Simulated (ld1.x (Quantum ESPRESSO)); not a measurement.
O (Z = 8) PAW: all-electron and pseudo phase curves

* Element: oxygen (O)
* Generator: ld1.x (Quantum ESPRESSO) 7.5
* Type: PAW
* Functional: LDA (PZ)
* Relativity: scalar-relativistic
* Frozen core: [He]
* Valence charge: 6
* Reference configuration: 2s2 2p4
* Partial waves: 2s (bound): rcut 0.60, rcutus 0.85 bohr; 2s channel at -1.3 Ry: rcut 0.60, rcutus 0.85 bohr; 2p (bound): rcut 1.20, rcutus 1.55 bohr; 2p channel at 3.6 Ry: rcut 1.20, rcutus 1.55 bohr
* Local potential: all-electron potential smoothed inside 1.50 bohr (lloc = -1)
* Core correction: a·sin(br)/r model core inside 0.40 bohr
* Augmentation charge: PSQ, radius 0.50 bohr

The phase is arctan(r·u′/u) with u = r·R(r), unwrapped; energies in Ry, scanned from -4 to 5 Ry. A pole is an energy at which the radial function vanishes at the test radius. The pseudo phase is shifted by a multiple of π to meet the all-electron one at the reference energy, and phase errors are pseudo minus all-electron; the curves can meet again beyond the range given. Levels narrower than the energy grid can be missing from the lists of poles.

```
channel  radius (bohr)  reference energy (Ry)  poles, all-electron  poles, pseudo  unbroken range about the reference energy with phases within 0.05 rad  phase error 1 Ry above the reference energy (rad)
      s           1.69                  -1.75                -0.64          -0.64                                                        the whole range                                             -0.000
      p           1.69                  -0.68                 0.38           0.38                                                        the whole range                                             -0.000
```

Phases in the s channel:

```json
{"E (Ry)": "-4.00", "all-electron": "1.149", "pseudo": "1.149"}
{"E (Ry)": "-3.76", "all-electron": "1.114", "pseudo": "1.114"}
{"E (Ry)": "-3.52", "all-electron": "1.068", "pseudo": "1.067"}
{"E (Ry)": "-3.28", "all-electron": "1.005", "pseudo": "1.005"}
{"E (Ry)": "-3.04", "all-electron": "0.914", "pseudo": "0.914"}
{"E (Ry)": "-2.80", "all-electron": "0.773", "pseudo": "0.773"}
{"E (Ry)": "-2.56", "all-electron": "0.536", "pseudo": "0.536"}
{"E (Ry)": "-2.32", "all-electron": "0.125", "pseudo": "0.125"}
{"E (Ry)": "-2.08", "all-electron": "-0.440", "pseudo": "-0.440"}
{"E (Ry)": "-1.84", "all-electron": "-0.905", "pseudo": "-0.905"}
{"E (Ry)": "-1.60", "all-electron": "-1.181", "pseudo": "-1.181"}
{"E (Ry)": "-1.36", "all-electron": "-1.343", "pseudo": "-1.343"}
{"E (Ry)": "-1.12", "all-electron": "-1.446", "pseudo": "-1.446"}
{"E (Ry)": "-0.88", "all-electron": "-1.518", "pseudo": "-1.518"}
{"E (Ry)": "-0.64", "all-electron": "-1.571", "pseudo": "-1.571"}
{"E (Ry)": "-0.40", "all-electron": "-1.613", "pseudo": "-1.613"}
{"E (Ry)": "-0.16", "all-electron": "-1.648", "pseudo": "-1.648"}
{"E (Ry)": "0.08", "all-electron": "-1.678", "pseudo": "-1.678"}
{"E (Ry)": "0.32", "all-electron": "-1.705", "pseudo": "-1.705"}
{"E (Ry)": "0.56", "all-electron": "-1.730", "pseudo": "-1.730"}
{"E (Ry)": "0.80", "all-electron": "-1.754", "pseudo": "-1.754"}
{"E (Ry)": "1.04", "all-electron": "-1.777", "pseudo": "-1.777"}
{"E (Ry)": "1.28", "all-electron": "-1.800", "pseudo": "-1.800"}
{"E (Ry)": "1.52", "all-electron": "-1.823", "pseudo": "-1.824"}
{"E (Ry)": "1.76", "all-electron": "-1.848", "pseudo": "-1.849"}
{"E (Ry)": "2.00", "all-electron": "-1.874", "pseudo": "-1.875"}
{"E (Ry)": "2.24", "all-electron": "-1.903", "pseudo": "-1.904"}
{"E (Ry)": "2.48", "all-electron": "-1.935", "pseudo": "-1.935"}
{"E (Ry)": "2.72", "all-electron": "-1.970", "pseudo": "-1.971"}
{"E (Ry)": "2.96", "all-electron": "-2.011", "pseudo": "-2.012"}
{"E (Ry)": "3.20", "all-electron": "-2.058", "pseudo": "-2.060"}
{"E (Ry)": "3.44", "all-electron": "-2.115", "pseudo": "-2.117"}
{"E (Ry)": "3.68", "all-electron": "-2.183", "pseudo": "-2.186"}
{"E (Ry)": "3.92", "all-electron": "-2.267", "pseudo": "-2.271"}
{"E (Ry)": "4.16", "all-electron": "-2.372", "pseudo": "-2.377"}
{"E (Ry)": "4.40", "all-electron": "-2.506", "pseudo": "-2.513"}
{"E (Ry)": "4.64", "all-electron": "-2.674", "pseudo": "-2.683"}
{"E (Ry)": "4.88", "all-electron": "-2.879", "pseudo": "-2.891"}
```

Run time: the calculation behind this took 2 s (wall time) on one thread (processor not recorded).
